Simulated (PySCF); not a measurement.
C4H10B, charge +1, singlet, geometry from GFN2-xTB (a state made from the parent by changing its charge); CASSCF(6,5)/STO-3G in PySCF.

PySCF was given this input:
```python
from pyscf import gto, scf, mcscf
import numpy

mol = gto.Mole()
mol.atom = '''
    C     2.55795729   -0.08328550    0.34275455
    C     1.34294329    0.11290926   -0.61041216
    B    -0.00024563    0.05756427    0.00502132
    C    -1.34340007   -0.00586019    0.61975003
    C    -2.55741269   -0.04434477   -0.35388772
    H     2.51644052   -1.05355738    0.82729422
    H     3.47351315   -0.02368370   -0.23722550
    H     2.57898591    0.68901772    1.10502373
    H     1.48649287    1.07361808   -1.12724835
    H     1.42649008   -0.64636717   -1.40274277
    H    -1.49469924    0.84960412    1.29501069
    H    -1.41992788   -0.89153289    1.26859201
    H    -3.47301178   -0.09381668    0.22697596
    H    -2.50803778   -0.91568329   -0.99907075
    H    -2.58554464    0.84806702   -0.97094409
'''
mol.basis = 'sto-3g'
mol.charge = 1
mol.verbose = 4
mol.build()

mf = scf.RHF(mol)
mf.kernel()
mc = mcscf.CASSCF(mf, 5, 6)
mc.fix_spin_(ss=0.0)
mc = mc.newton()
mc.kernel()
occ = numpy.linalg.eigvalsh(mc.fcisolver.make_rdm1(mc.ci, mc.ncas, mc.nelecas))[::-1]
ss = mc.fcisolver.spin_square(mc.ci, mc.ncas, mc.nelecas)[0]
print('natural occupations', occ.round(4), ' <S^2>', round(ss, 4))
```

It wrote (shortened):

```
PySCF version 2.14.0

[INPUT] verbose = 4
[INPUT] num. atoms = 15
[INPUT] num. electrons = 38
[INPUT] charge = 1
[INPUT] spin (= nelec alpha-beta = 2S) = 0
[INPUT] symmetry False subgroup None
[INPUT] Mole.unit = angstrom
[INPUT] Symbol           X                Y                Z      unit          X                Y                Z       unit  Magmom
[...]
nuclear repulsion = 154.087081966129
number of shells = 25
number of NR pGTOs = 105
number of NR cGTOs = 35
basis = sto-3g
ecp = {}

******** <class 'pyscf.scf.hf.RHF'> ********
method = RHF
initial guess = minao
damping factor = 0
level_shift factor = 0
DIIS = <class 'pyscf.scf.diis.CDIIS'>
diis_start_cycle = 1
diis_space = 8
diis_damp = 0
SCF conv_tol = 1e-09
SCF conv_tol_grad = None
SCF max_cycles = 50
direct_scf = True
direct_scf_tol = 1e-13
Set gradient conv threshold to 3.16228e-05
Initial guess from minao.
init E= -180.490307336244
[...]
cycle= 1 E= -179.557656789464  delta_E= 0.933  |g|= 0.342  |ddm|= 4.31
[...]
cycle= 2 E= -179.605476853858  delta_E= -0.0478  |g|= 0.069  |ddm|= 0.593
[...]
cycle= 3 E= -179.607710526199  delta_E= -0.00223  |g|= 0.014  |ddm|= 0.135
[...]
cycle= 4 E= -179.607794293204  delta_E= -8.38e-05  |g|= 0.00165  |ddm|= 0.0288
[...]
cycle= 5 E= -179.607795495337  delta_E= -1.2e-06  |g|= 0.00045  |ddm|= 0.00232
[...]
cycle= 6 E= -179.60779562782  delta_E= -1.32e-07  |g|= 6.74e-05  |ddm|= 0.000971
[...]
cycle= 7 E= -179.607795631773  delta_E= -3.95e-09  |g|= 1.86e-05  |ddm|= 0.000164
[...]
cycle= 8 E= -179.607795632097  delta_E= -3.24e-10  |g|= 6.56e-06  |ddm|= 4.37e-05
[...]
Extra cycle  E= -179.607795632135  delta_E= -3.83e-11  |g|= 3.34e-06  |ddm|= 1.18e-05
converged SCF energy = -179.607795632135

******** <class 'pyscf.mcscf.newton_casscf.CASSCF'> ********
CAS (3e+3e, 5o), ncore = 16, nvir = 14
max_cycle_macro = 50
max_cycle_micro = 10
conv_tol = 1e-07
conv_tol_grad = None
orbital rotation max_stepsize = 0.03
augmented hessian ah_max_cycle = 30
augmented hessian ah_conv_tol = 1e-12
augmented hessian ah_linear dependence = 1e-14
augmented hessian ah_level shift = 1e-08
augmented hessian ah_start_tol = 500
augmented hessian ah_start_cycle = 3
augmented hessian ah_grad_trust_region = 3
kf_trust_region = 3
kf_interval = 5
natorb = False
canonicalization = True
internal_rotation = False
******** <class 'pyscf.fci.addons.SpinPenaltyFCISolver'> ********
max. cycles = 50
conv_tol = 1e-08
davidson only = True
linear dependence = 1e-12
level shift = 0.001
max iter space = 12
[...]
CASCI E = -179.608166033083  dE = -179.60817  S^2 = 0.0000000
[...]
macro 4 (11 JK  7 micro), CASSCF E = -179.61226914773  dE = -0.001895  |grad|=0.0103  S^2 = 0.0000000
macro 5 (11 JK  7 micro), CASSCF E = -179.614590369712  dE = -0.002321  |grad|=0.0107  S^2 = 0.0000000
macro 6 (11 JK  7 micro), CASSCF E = -179.616169501548  dE = -0.001579  |grad|=0.00508  S^2 = 0.0000000
macro 7 (11 JK  7 micro), CASSCF E = -179.616458765328  dE = -0.0002893  |grad|=0.00385  S^2 = 0.0000000
macro 8 (11 JK  7 micro), CASSCF E = -179.617241090257  dE = -0.0007823  |grad|=0.00562  S^2 = 0.0000000
macro 9 (11 JK  7 micro), CASSCF E = -179.618493827998  dE = -0.001253  |grad|=0.00784  S^2 = 0.0000000
macro 10 (11 JK  7 micro), CASSCF E = -179.62000949455  dE = -0.001516  |grad|=0.00864  S^2 = 0.0000000
macro 11 (19 JK  14 micro), CASSCF E = -179.623799915075  dE = -0.00379  |grad|=0.0255  S^2 = 0.0000000
macro 12 (19 JK  14 micro), CASSCF E = -179.62671752151  dE = -0.002918  |grad|=0.0108  S^2 = 0.0000000
macro 13 (11 JK  7 micro), CASSCF E = -179.627508141949  dE = -0.0007906  |grad|=0.00433  S^2 = 0.0000000
macro 14 (10 JK  6 micro), CASSCF E = -179.62775985172  dE = -0.0002517  |grad|=0.00175  S^2 = 0.0000000
macro 15 (11 JK  7 micro), CASSCF E = -179.627786447977  dE = -2.66e-05  |grad|=0.00127  S^2 = 0.0000000
macro 16 (11 JK  7 micro), CASSCF E = -179.627796461092  dE = -1.001e-05  |grad|=0.00166  S^2 = 0.0000000
macro 17 (11 JK  7 micro), CASSCF E = -179.627822809785  dE = -2.635e-05  |grad|=0.00152  S^2 = 0.0000000
macro 18 (11 JK  7 micro), CASSCF E = -179.627933249991  dE = -0.0001104  |grad|=0.00113  S^2 = 0.0000000
macro 19 (11 JK  7 micro), CASSCF E = -179.628040021004  dE = -0.0001068  |grad|=0.001  S^2 = 0.0000000
macro 20 (11 JK  7 micro), CASSCF E = -179.628095169069  dE = -5.515e-05  |grad|=0.000421  S^2 = 0.0000000
macro 21 (8 JK  4 micro), CASSCF E = -179.62810490555  dE = -9.736e-06  |grad|=0.000259  S^2 = 0.0000000
macro 22 (9 JK  5 micro), CASSCF E = -179.62810757649  dE = -2.671e-06  |grad|=0.000113  S^2 = 0.0000000
macro 23 (8 JK  4 micro), CASSCF E = -179.628107589974  dE = -1.348e-08  |grad|=3.22e-05  S^2 = 0.0000000
newton CASSCF converged in 23 macro (48 KF 212 Hx) steps
CASSCF canonicalization
Density matrix diagonal elements [1.99120649 1.99930693 1.98783968 0.00816201 0.0134849 ]
CASSCF energy = -179.628107589974
CASCI E = -179.628107589974  E(CI) = -11.0320061200345  S^2 = 0.0000000
natural occupations [1.9998 1.9912 1.9876 0.0135 0.0079]  <S^2> 0.0
```
